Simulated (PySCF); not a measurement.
C4H12Ge (SMILES CC(C)[CH2][GeH3]), singlet, at a GFN2-xTB geometry; PySCF with HF/6-31G.

Starting point, a job that works:

PySCF was given this input:
```python
from pyscf import gto, scf

mol = gto.M(
    atom='''
Ge    1.19204730    0.56714476   -0.05754356
C    -0.14291499   -0.40813352    1.02478555
C    -1.47181421   -0.75171789    0.35417463
C    -1.27787032   -1.78595875   -0.74868490
C    -2.14060935    0.49817568   -0.20427519
H     2.47695911    0.63797260    0.70755841
H     1.51822983   -0.07475567   -1.36893037
H     0.79742154    1.98087734   -0.34754028
H    -0.33651492    0.20244411    1.91116398
H     0.32633876   -1.32831449    1.38212088
H    -2.13107858   -1.18576940    1.11818937
H    -0.64106043   -1.38068517   -1.53369694
H    -2.23428227   -2.05938865   -1.18936037
H    -0.81099573   -2.68634650   -0.35444740
H    -1.53940228    0.90778741   -1.01628749
H    -2.24171535    1.25754145    0.56886375
H    -3.13015973    0.26581165   -0.59224003
''',
    basis='6-31g',
    verbose=4,
)

mf = scf.RHF(mol)
mf.kernel()
mf.analyze()
```

It converges to -2233.39562 Eh.

Edit:
```diff
 mf = scf.RHF(mol)
+mf.max_cycle = 4
 mf.kernel()
```

**Question.** What does the program do after this edit?

**Answer.** max_cycle is too small for the SCF. The run doesn't converge: `SCF not converged.`.

Edit:
```diff
 mf = scf.RHF(mol)
-mf.kernel()
-mf.analyze()
+mf.kernel
+print('E =', mf.e_tot)
```

**Question.** Predict the outcome of the edited job.

**Answer.** mf.kernel was named but not called. No SCF is run; the script ends without an error and prints an energy of 0.

Edit:
```diff
     atom='''
-Ge    1.19204730    0.56714476   -0.05754356
-C    -0.14291499   -0.40813352    1.02478555
-C    -1.47181421   -0.75171789    0.35417463
-C    -1.27787032   -1.78595875   -0.74868490
-C    -2.14060935    0.49817568   -0.20427519
-H     2.47695911    0.63797260    0.70755841
-H     1.51822983   -0.07475567   -1.36893037
-H     0.79742154    1.98087734   -0.34754028
-H    -0.33651492    0.20244411    1.91116398
-H     0.32633876   -1.32831449    1.38212088
-H    -2.13107858   -1.18576940    1.11818937
-H    -0.64106043   -1.38068517   -1.53369694
-H    -2.23428227   -2.05938865   -1.18936037
-H    -0.81099573   -2.68634650   -0.35444740
-H    -1.53940228    0.90778741   -1.01628749
-H    -2.24171535    1.25754145    0.56886375
-H    -3.13015973    0.26581165   -0.59224003
+Ge    2.25264292    1.07174827   -0.10874157
+C    -0.27007019   -0.77126058    1.93656403
+C    -2.78132576   -1.42054094    0.66929305
+C    -2.41482493   -3.37497291   -1.41480941
+C    -4.04516541    0.94141560   -0.38602416
+H     4.68077434    1.20559349    1.33709161
+H     2.86903857   -0.14126774   -2.58690348
+H     1.50690832    3.74331566   -0.65675595
+H    -0.63592104    0.38256392    3.61157650
+H     0.61669088   -2.51015059    2.61182993
+H    -4.02715487   -2.24077941    2.11307166
+H    -1.21142864   -2.60911684   -2.89826717
+H    -4.22218158   -3.89168053   -2.24756536
+H    -1.53255982   -5.07645916   -0.66980851
+H    -2.90904870    1.71546958   -1.92050502
+H    -4.23622806    2.37640893    1.07499669
+H    -5.91514462    0.50231122   -1.11917146
 ''',
```

**Question.** Predict the outcome of the edited job.

**Answer.** Coordinates in bohr were typed where the program reads ångström. The run ends without an error, but with the wrong result: -2230.97941 Eh against -2233.39562 Eh for the correct input (2.42 Eh). Signs: nuclear repulsion 193.93 Eh in place of 366.48 Eh.

Edit:
```diff
 ''',
-    basis='6-31g',
+    basis='6-1g',
 )
```

**Question.** What happens when this is run?

**Answer.** The basis name is misspelt as 6-1g. The program stops before any SCF cycle: `pyscf.lib.exceptions.BasisNotFoundError: 6-1g`.
